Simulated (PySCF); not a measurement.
# 29Si chemical shifts

Level of theory: coordinates at the GFN2-xTB level, PBE0/pcSseg-1 with gauge-including orbitals, in PySCF (a single conformation, one averaged value for each set of equivalent atoms, non-relativistic Hamiltonian, in vacuum).

Shieldings were converted by a linear fit to measured shifts: 29Si (scatter 8.9 ppm rms, 25.8 ppm with the 6 outliers that the fit left out vs TMS, solution or neat liquid). A few per cent of atoms miss by over 2 rms, more outside the fitted compound classes.

Question: Give the 29Si shifts of `C/C=C(/[SiH3])OC(=O)OC`, `C#C[SiH2][Si@H]([SiH2]C)[SiH2]C=O`, `CCC1=C[C@H]1N([SiH3])[SiH3]`.

Answer: 
```csv
compound,environment,δ (ppm)
C/C=C(/[SiH3])OC(=O)OC,"silicon bonded to C, 3 H",-73.9
[CH:1]#[C:2][SiH2:3][Si@H:4]([SiH2:5][CH3:6])[SiH2:7][CH:8]=[O:9],"Si7: silicon bonded to C, Si, 2 H",-58.1
[CH:1]#[C:2][SiH2:3][Si@H:4]([SiH2:5][CH3:6])[SiH2:7][CH:8]=[O:9],"Si5: silicon bonded to C, Si, 2 H",-62.5
[CH:1]#[C:2][SiH2:3][Si@H:4]([SiH2:5][CH3:6])[SiH2:7][CH:8]=[O:9],"Si3: silicon bonded to C, Si, 2 H",-82.0
[CH:1]#[C:2][SiH2:3][Si@H:4]([SiH2:5][CH3:6])[SiH2:7][CH:8]=[O:9],"Si4: silicon bonded to 3 Si, H",-120.0
CCC1=C[C@H]1N([SiH3])[SiH3],"silicon bonded to N, 3 H (×2)",-52.6
```

Question: Order these by 29Si shift, lowest first.
A. C=C/C=C\CN([SiH3])[SiH3]
B. COC(=O)O[C@H]1CC[SiH2]1
C. COc1cnn([SiH](C)C)n1
D. C[C@@H]1COC(=O)O[C@@H]1[SiH3]

Answer: D (-76.3 ppm, silicon bonded to C, 3 H), A (-45.4 ppm, silicon bonded to N, 3 H), B (-27.0 ppm, silicon bonded to 2 C, 2 H, in a 4-membered ring), C (-7.8 ppm, silicon bonded to 2 C, N, H).

Cost: 7 timed runs behind this (PBE0/pcSseg-1 NMR shielding; inputs of 19 to 21 atoms) took 43 s to 2.6 min of wall time each (median 60 s), on one thread of various AMD EPYC, Arm Neoverse and Intel Xeon processors (where recorded). Some hosts were shared with other jobs.
